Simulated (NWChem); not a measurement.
```
     SMILES  formula  geometry optimised at
-  --------  -------  ---------------------
A  C(C)CC#N    C4H7N          PBE0/def2-SVP
B  BrC(F)Br   CHBr2F          PBE0/def2-SVP
C  O=[Si]=O     SiO2          PBE0/def2-SVP
D    C#CC=C     C4H4          PBE0/def2-SVP
```

Problem. Rank by dipole moment, lowest first, as NWChem gives it at B3LYP/def2-SVP. Flexible species stand in one conformer each, which need not be the lowest.

Solution. C (0.00 D), D (0.37 D), B (1.15 D), A (3.96 D)
